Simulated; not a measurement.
An input meant for Mo(CH)F3 (CHF₃Mo) (charge 0, singlet).

```yaml
crystal:
  periodic: [false, false, false]
  atoms:
    - {symbol: Mo, position_ang: [-0.009282, -0.006144, -0.530295]}
    - {symbol: C, position_ang: [0.018008, 0.014084, 1.192554]}
    - {symbol: H, position_ang: [0.041062, 0.027875, 2.293196]}
    - {symbol: F, position_ang: [1.784774, -0.006871, -1.014721]}
    - {symbol: F, position_ang: [-0.922666, 1.546238, -0.988823]}
    - {symbol: F, position_ang: [-0.911895, -1.575182, -0.951911]}
basis:
  gaussian: {orbitals: def2-TZVPP}
magnetization: {spin_polarized: true, initial_magnetization: 1}
hamiltonian: {xc: {name: rPW86-PBE}, dispersion: d3bj}
scf: {lower_state_search: off}
output: {forces: true}
```

```sh
$ dft run in.yaml --threads 4 --pin off --events-out ev --progress --plain --max-ram 3916MiB
```

Question: Predict how the program answers.

Answer: The input was rejected before any iteration. The number of unpaired electrons doesn't fit the electron count.
```
Error: a molecule whose nuclei and cores have a total charge of 48 cannot have a net charge of 0 together with 1 unpaired electrons
```

The run behind this (6 atoms in its input) lasted 0.05 s of wall time on 4 threads of Arm Neoverse V2. The host was shared with other jobs. The program was a development build.
